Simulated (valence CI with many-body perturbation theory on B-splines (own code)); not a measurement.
## Og CV in brief

Method: configuration interaction combined with many-body perturbation theory (CI+MBPT): four valence electrons over a frozen Dirac-Fock core [Ne], radial functions for each j: 11 s, 11 p, 9 d, 7 f, 5 g, 2 h, 1 i, with the one-electron correlation potential Σ1 (screened to all orders), the two-electron term Σ2, the three-electron term Σ3, Breit, model QED; selected single and double excitations, second order for the rest (own B-spline code, finite nucleus).

The last digits are not significant, and no measured levels were compared; by estimate large intervals hold to a few tenths of a per cent, small ones and those within an open d or f shell to about a per cent. The start configuration was taken from a lighter ion of the sequence.

Levels are named by their leading jj configuration (3d3/2^4 stands for four electrons in 3d with j = 3/2), which in mixed levels can hold well under half, so a name can repeat and another be missing.

Rates and lifetimes use the calculated energies. Strong lines usually hold to 10 to 20 %, long lifetimes can be off by a factor of two.

Problem. What is the ground level?

Solution. (3s^2 3p1/2^2) J=0, composition 67 % 3s²3p² ³P + 33 % 3s²3p² ¹S.

Problem. What are the static dipole polarisabilities of the lowest levels?

Solution. (3s^2 3p1/2^2) J=0 9.34e-05 bohr³, of which the core gives 4.87e-06.

Problem. Where does the other parity begin?

Solution. At (3s 3p1/2^2 3p3/2) J=2, 4400.5 eV.

Problem. What is the ionisation energy?

Solution. 22517 eV.

Problem. How well does LS coupling describe the low levels?

Solution. Among the lowest 20 levels the leading LS term, summed over configurations, holds 58 % on average. For single configurations the figures are 55 % in LS and 94 % in jj coupling. Terms mix most in the J = 2 level at 5558.4 eV, where the leading one holds 27 %.

The run behind this took 3.8 min of wall time on one thread of Arm Neoverse V2. The host was shared with other jobs.
